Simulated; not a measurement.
Input:

Input:
```yaml
crystal:
  periodic: [false, false, false]
  atoms:
    - {symbol: Ti, position_ang: [-0.00000000, -0.00000000, -0.42998028]}
    - {symbol: O, position_ang: [0.00000000, 0.00000000, 1.18244578]}
basis:
  gaussian:
    orbitals: def2-TZVP
hamiltonian:
  xc: {name: r2SCAN}
magnetization: {spin_polarized: true, initial_magnetization: 2}
relax: {f_tol: 0.003, max_steps: 100}
```

Question: What final total energy does it print?

Answer: -924.63985 Eh (r2SCAN/def2-TZVP). The basis has 76 functions.
